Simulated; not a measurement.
Abridged output of a molecular run:

```
Functional definition: HF
1648 factors; integrals over basis functions are off by at most 1.4e-3 eV
mean field evaluation 1: about -5836.8676 eV, gradient 4.0e1 eV
mean field evaluation 2: about -5837.1073 eV, gradient 4.0e1 eV
mean field evaluation 4: about -5841.0446 eV, gradient 5.0e0 eV
mean field evaluation 8: about -5841.1159 eV, gradient 3.1e-1 eV
mean field -5841.11621556 eV, -214.6570616709 hartree, gradient 1.7e-6 eV, S^2 0.000000; 0 other end points of the search recorded, 0 dependent functions left out
5 core orbitals not correlated: weight in the atoms' cores, before any rotation towards them, 1.000 or more for the frozen orbitals, at most 0.000 for the correlated occupied ones
reference -5841.11621556 eV, -214.6570616709 hartree; 15, 15 occupied and 261, 261 virtual orbitals, 1648 factors
second order -24.06876585 eV of doubles, -0.00000000 eV of singles
cycle   1  -24.63791718 eV  change   -5.7e-1 eV  update   1.0e-1
cycle   2  -25.23768153 eV  change   -6.0e-1 eV  update   2.9e-2
cycle   3  -25.35268244 eV  change   -1.2e-1 eV  update   1.6e-2
cycle   4  -25.33999211 eV  change    1.3e-2 eV  update   4.9e-3
cycle   5  -25.34110045 eV  change   -1.1e-3 eV  update   2.6e-3
cycle   6  -25.34114991 eV  change   -4.9e-5 eV  update   7.0e-4
cycle   7  -25.34076299 eV  change    3.9e-4 eV  update   2.2e-4
cycle   8  -25.34072658 eV  change    3.6e-5 eV  update   6.8e-5
cycle   9  -25.34073539 eV  change   -8.8e-6 eV  update   2.0e-5
perturbative correction -1.00381995 eV, -0.0368897028 hartree
Total energy: -5867.46077089 eV, -215.6252062225 hartree
```

Its atoms:

Cartesian coordinates in Å:
```
B 0.7994 1.3404 -0.0514
N 0.3939 0.0184 -0.0028
C 1.3286 -1.0851 0.0307
C -0.9954 -0.4609 0.0219
N -2.0300 0.5159 -0.0073
H 1.9740 1.5731 -0.0662
H -0.0036 2.2261 -0.0778
H 1.1919 -1.6863 0.9372
H 2.3488 -0.7074 0.0119
H 1.1823 -1.7481 -0.8301
H -1.1164 -1.0742 0.9236
H -1.1260 -1.1369 -0.8324
H -1.9694 1.1414 0.7855
H -1.9780 1.0836 -0.8430
```

Q: Which basis set was used?
A. cc-pV(Q+d)Z
B. def2-QZVPP
C. def2-TZVPP
D. def2-TZVPPD

A: C. It gives 281 functions.

Q: Write the keys of the input that set method, charge and spin (a neutral closed shell needs none for the last two).

A: 
```yaml
correlation: {method: ccsd_t}
```

Wall-clock time of a run on this molecule (14 atoms): CCSD(T)/def2-TZVPP single point, 77 s. It ran on 4 threads of AMD EPYC 9R45. The host was shared, so the time is rough. The program was a development build.
